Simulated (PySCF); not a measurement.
## Calculated properties of `BNBOC`

Compound: CH7B2NO.
Structure used (PBE0-D3(BJ)/def2-SVP), in Å, numbered top down from 1:
```
atom  x, y, z in Å
B1     2.610    0.148   -0.289
N2     1.328   -0.431   -0.327
B3     0.093    0.206    0.025
O4    -1.042   -0.519   -0.075
C5    -2.302   -0.009    0.270
H6     3.572   -0.511   -0.612
H7     2.726    1.297    0.067
H8     1.248   -1.399   -0.629
H9     0.082    1.357    0.400
H10   -2.982   -0.094   -0.592
H11   -2.725   -0.597    1.100
H12   -2.247    1.049    0.577
```

Among its groups: three-coordinate boron.

From PBE0-D3(BJ)/def2-SVP geometry optimisation, gas phase (PySCF):

```yaml
Rotational_constants_A_B_C: 30.804, 2.210, 2.089 GHz
```

From PBE0/def2-SVPD ground state, ΔSCF and vertical TDDFT (core frozen in the response) (PySCF):

```yaml
Dipole_moment: 2.01 D
HOMO_energy: -8.53 eV
LUMO_energy: -0.52 eV
HOMO–LUMO_gap: 8.01 eV
Lowest_singlet_excitation: 6.58 eV (188 nm, f = 0.000)
Strongest_line_among_the_10_lowest_singlet_transitions: S2 at 7.08 eV (175 nm, f = 0.433)
Lowest_triplet_excitation_Tamm–Dancoff: 5.86 eV
Static_isotropic_polarisability: 56.4 au
Vertical_ionisation_energy: 10.52 eV
Electronic_spatial_extent_⟨r²⟩_about_the_centre_of_nuclear_charge: 589 bohr²
```

From PBE0/pcSseg-1 ground state and GIAO shieldings, non-relativistic (PySCF):

```yaml
Lowest_Hirshfeld_atomic_charge: -0.22 e on N2
Highest_Hirshfeld_atomic_charge: +0.20 e on B3
13C_chemical_shifts_computed_TMS_as_zero_by_class: 58.9 (C5) ppm
1H_chemical_shifts_computed_TMS_as_zero_by_class: 6.11 (H8), 5.31 (H6/H7), 4.60 (H9), 3.91 (H10/H11/H12) ppm
Isotropic_shieldings_of_nuclei_other_than_C_and_H_by_class: 53 (B1), 67 (B3), 94 (N2), 196 (O4) ppm
Mayer_bond_orders_between_heavy_atoms: B1–N2 1.29, N2–B3 1.10, B3–O4 1.21, O4–C5 0.89
```

B3LYP/pcJ-1 indirect spin-spin coupling, non-relativistic, gas phase; spin–dipole term left out for some pairs (PySCF):

```yaml
Largest_of_the_computed_one-bond_spin–spin_couplings_means_over_like_bonds: 11B–1H +162.0 (B3–H9), 13C–1H +148.2 (C5–H10 and 2 like it), 11B–1H +143.1 (B1–H6 and 1 like it), 15N–1H -75.4 (N2–H8), 15N–11B -28.2 (N2–B3), 15N–11B -24.4 (N2–B1), 17O–13C +16.4 (O4–C5), 17O–11B -12.5 (O4–B3) Hz
```

Monoisotopic mass (most abundant isotopes): 71.0714 u.

No computed singlet falls in the visible range (750 to 380 nm, 1.65 to 3.26 eV); S1 lies 3.32 eV above its blue end. The rotational constants make it an asymmetric top with κ = (2B − A − C)/(A − C) = -0.99, nearer the prolate limit (−1). With B = h/(8π²I), that is 505.379 GHz u Å² over I, the principal moments of inertia are 16.4, 228.7 and 241.9 u Å² (most abundant isotopes); the inertial defect Ic − Ia − Ib is -3.2 u Å² (zero for a rigid planar frame, negative otherwise). In atomic units the dipole is 0.79 e·bohr (1 au = 2.5417 D). The largest Löwdin shares of the LUMO are 0.43 on B1, 0.15 on N2, 0.15 on B3 and 0.09 on H6. S1 lies 1.43 eV below the HOMO–LUMO gap; its leading configuration is HOMO−1→LUMO, weight 0.95. In wavenumbers S1 is 53100 cm⁻¹ (1 eV = 8065.54 cm⁻¹).

For the TDDFT job (PBE0/def2-SVPD), hardware: one thread, x86-64 server, no GPU, on a shared host. Cost: 89 s.

One conformer stands for the species.
